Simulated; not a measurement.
Consider the redistribution: `[F][Cd][SH]` + `Cl[CH2][ZnH]` → `[F][Cd][Cl]` + `S[CH2][ZnH]`.

Gas-phase electronic energies from the program, PBE0-D4/def2-TZVP geometries. CBS: MP2 limit from def2 TZ/QZ plus the TZ coupled-cluster correction, frozen cores. Functionals use def2-TZVPP. Elements past krypton have def2 core potentials. For Cd outer-core shells are correlated without core-valence functions, which leaves a few kJ/mol of doubt a bond. Scalar relativity is left out up to krypton. Each species was taken in one conformer, which may not be the lowest.

```csv
level,ΔE (kJ/mol)
BLYP-D4,-29.5
B2PLYP,-33.6
CAM-B3LYP,-34.9
CCSD(T)/def2-TZVPP,-35.0
```

What does CCSD(T)/CBS give? (An estimate is asked.)

Computed: -36.2 kJ/mol. The listed levels differ from it by 6.7, 2.6, 1.3, 1.2 kJ/mol.

Largest T1 diagnostic among the species: 0.016.

Leaving LDA and LC-ωPBE aside and taking each functional with its dispersion term where it has one, the values, not all of them listed here, spread over 8.9 kJ/mol, from B97M-V to BLYP-D4. At CCSD(T), def2-SVP lies −3.2 kJ/mol from the extrapolated value and def2-TZVPP +1.2 kJ/mol.

Wall-clock times of runs on species here (3 to 7 atoms): CCSD(T)/def2-SVP single point (2 runs), 0.95 to 1.4 s each; PBE0-D4/def2-TZVP vibrational analysis (4 runs), 13 s to 1.9 min each. They ran on 2 to 4 threads of Arm Neoverse V1 or Arm Neoverse V2 (where recorded). Some hosts were shared with other jobs. The program was a development build.
